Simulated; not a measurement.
Spin polarisation of the 6d2 shell in Db2+. Start: [Rn] 5f14 6d(up 1, down 1) 7s(up 0.5, down 0.5); electrons of 6d are moved from spin down to spin up, other shells keep equal spins. Calculated with a radial shooting solver on a logarithmic mesh with Libxc functionals: non-relativistic Kohn-Sham, PBE, spin-polarised, spherical densities, point nucleus. Estimate the energy gained and the exchange splitting at a moment of 2 Bohr magnetons.

Answer. At moment 2 the spin-polarisation energy is -0.653 eV and the 6d exchange splitting 1.304 eV, that is 0.652 eV per Bohr magneton; E = -I m^2/4 would give I = 0.653 eV.

Run times: two timed runs behind this needed 0.28 s of wall time each, on one thread (processor not recorded).
